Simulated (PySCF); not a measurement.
# How methods differ on the ionisation energy of Ra(61+)

Ra(61+) [Ar] 3d9 (2D) → Ra(62+) [Ar] 3d8 (3F), as a difference of total energies. Calculation: PySCF 2.14, in an even-tempered Gaussian basis (17 s from 17 bohr⁻², ratio 2.5; 13 p from 22 bohr⁻², ratio 2.5; 7 d from 22 bohr⁻², ratio 2.5; 4 f from 89 bohr⁻², ratio 2.7; 3 g from 130 bohr⁻², ratio 2.7); scalar relativity by spin-free X2C-1e. Correlated levels: outer shells: [Ne] frozen; virtual orbitals above 40 to 60 times the deepest correlated orbital energy dropped. The calculations carry no spin-orbit coupling.

```csv
method,ionisation energy (eV)
UHF,6782.6
LDA,6781.7
PBE,6780.3
PBE0,6781.5
r2SCAN,6780.1
MN15,6786.8
PBEsol,6780.5
MP2 (outer shells),6784.4
SCS-MP2 (outer shells),6784.2
```

Spin-orbit coupling is strong in these open shells (close to jj coupling). The scalar numbers leave it out and a first-order estimate fails, so it can dominate the gap to the real levels.

Breit and QED terms and the two-electron picture change are absent.

For comparison: 6718 ± 12 eV (theoretical estimate listed by NIST; NIST Atomic Spectra Database, ionization energies).
